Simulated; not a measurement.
Results at the PBE0-D4/def2-TZVP geometry: size of the dipole moment (B3LYP/def2-TZVPP) 0.94 D; HOMO energy (PBE/def2-TZVPP) -7.23 eV; HOMO–LUMO gap (PBE0/def2-TZVPP) 7.20 eV.

**Question.** Which molecule gave them?
A. `C=[C]([AlH2])S`
B. `B[CH]([SiH3])[GeH3]`
C. `NC(=S)CF`
D. `[OH][Al]([SH])[AlH][F]`

**Answer.** B. The others give `NC(=S)CF`: 2.81, -5.21, 5.38; `C=[C]([AlH2])S`: 0.71, -5.52, 4.73; `[OH][Al]([SH])[AlH][F]`: 1.37, -6.34, 5.03.

B3LYP here is the variant with VWN-RPA as its local correlation; programs differ in this.

Wall-clock times of runs on species here: PBE0-D4/def2-TZVP vibrational analysis (3 runs), 2 to 3 min each. They ran on 2 threads of Arm Neoverse V1 or Arm Neoverse V2. Shared hosts; development build.
